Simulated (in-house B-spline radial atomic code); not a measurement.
**Ionising Pu57+ with different functionals**

Computed with a radial B-spline atomic code at the basis-set limit: scalar-relativistic (spin-free X2C) Hamiltonian, Fermi nucleus of rms radius 5.8948 fm, spin-polarised at highest spin, spherical fractional occupations for the functionals, the average over the highest-spin determinants for Hartree-Fock. The ionisation energy is the difference of two self-consistent energies, [Kr] 4d1 → [Ar] 3d10 4s2 4p6, without Breit or QED terms; ε is the level of the shell that loses the electron (its least bound occupied spin orbital). There is no spin-orbit coupling in this Hamiltonian.

Hybrids are left out here: with spherical fractional occupations of an open shell their exact exchange keeps a self-interaction that integer-occupation calculations don't have.

```
           method          rung  ΔSCF (eV)  -ε(4d) (eV)
     Hartree-Fock  Hartree-Fock     3487.8       3488.7
LDA exchange-only           LDA          ?            ?
         LDA PW92           LDA     3491.5       3452.9
             BP86           GGA          ?            ?
```

**Question.** What does LDA exchange-only give?

**Answer.** ΔSCF 3488.5 eV, and -ε(4d) = 3450.0 eV.

**Question.** What does BP86 give?

**Answer.** ΔSCF 3491.5 eV, and -ε(4d) = 3453.1 eV.

**Question.** How do they compare with the NIST value?

**Answer.** NIST lists 3527 eV ± 6 (tabulated theory, ground level to ground level). Errors run from -39.2 to -35.5 eV. The correlated functionals all miss on the same side by more than they spread, so the cause is common to them (spin-orbit coupling, Breit-QED terms, multiplet and fine-structure energies, or a listed next ion that isn't the cheapest removal here) and closeness doesn't rank the functionals. Hartree-Fock also lacks correlation.

Cost: 4 timed runs behind this took 0.16 to 0.26 s of wall time each, on one thread (processor not recorded).
